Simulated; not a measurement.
**Reading a saddle point**

A first-order saddle point of CH7GeN, singlet, PBE0-D4/def2-TZVP, with one imaginary mode of 1626i cm⁻¹:

```json
{"atom": "Ge1", "x (Å)": "-1.0315", "y (Å)": "-0.1146", "z (Å)": "-0.3625"}
{"atom": "C2", "x (Å)": "1.1087", "y (Å)": "0.5053", "z (Å)": "-0.0556"}
{"atom": "N3", "x (Å)": "-0.9520", "y (Å)": "-0.7920", "z (Å)": "1.2684"}
{"atom": "H4", "x (Å)": "0.3724", "y (Å)": "-0.2488", "z (Å)": "0.7415"}
{"atom": "H5", "x (Å)": "-0.9740", "y (Å)": "-0.9030", "z (Å)": "-1.6976"}
{"atom": "H6", "x (Å)": "-1.5604", "y (Å)": "1.3112", "z (Å)": "-0.6432"}
{"atom": "H7", "x (Å)": "1.1001", "y (Å)": "0.5975", "z (Å)": "-1.1515"}
{"atom": "H8", "x (Å)": "1.9987", "y (Å)": "-0.0939", "z (Å)": "0.1595"}
{"atom": "H9", "x (Å)": "1.1907", "y (Å)": "1.4964", "z (Å)": "0.3857"}
{"atom": "H10", "x (Å)": "-1.2527", "y (Å)": "-1.7580", "z (Å)": "1.3556"}
```

Basis: def2-TZVPP and def2-QZVPP; cores frozen in the correlated methods. Filled d shells of the heavier atoms are correlated. The def2 sets are not built for correlating such inner shells, so the correlated values are less sure here. Extrapolation: Hartree–Fock as exp(−7.88 √X), correlation as X^−2.97.

(1) Which contacts change along the imaginary mode, and what lies on either side? (Judge from chemistry; the calculation decides.)

(2) Which side is lower, and how far does the saddle lie above each? (An estimate is asked for; the value comes from the calculation.)

The T1 diagnostic stays at or below 0.017. The restricted Hartree–Fock reference is unstable towards an unrestricted one at one or more of these structures.

Results:

(1) The calculation gives: The step is CH₇GeN ([CH3][GeH2][NH2]) → GeNH₃ ([NH][GeH2]) + CH₄, with the molecules in contact on both sides. Shortening one way: C2–H4; lengthening the same way: Ge1–C2, N3–H4.
```
  pair  one side (Å)  saddle (Å)  other side (Å)
 C2–H4          3.30        1.32            1.09
Ge1–C2          1.95        2.25            3.56
 N3–H4          1.01        1.53            3.52
```

(2) The calculation gives: The side with Ge1–C2, N3–H4 short is lower by 194.5 kJ/mol; the saddle lies 372.4 kJ/mol above it and 177.9 kJ/mol above the other (CCSD(T) at an estimated basis limit (MP2 extrapolated from triple and quadruple zeta, plus CCSD(T) − MP2 in triple zeta); electronic energies).

Labels in which every atom is bracketed show which atoms are joined, not bond orders.

For scale, one of the runs: CCSD(T)/def2-TZVPP, 208 basis functions, launched by `dft run in.yaml --threads 4 --pin off --events-out ev --progress --plain --max-ram 9574MiB`. The run took 64 s on 4 CPU threads of an Arm Neoverse V1 (shared host), with 2.9 GiB of host memory at its peak.
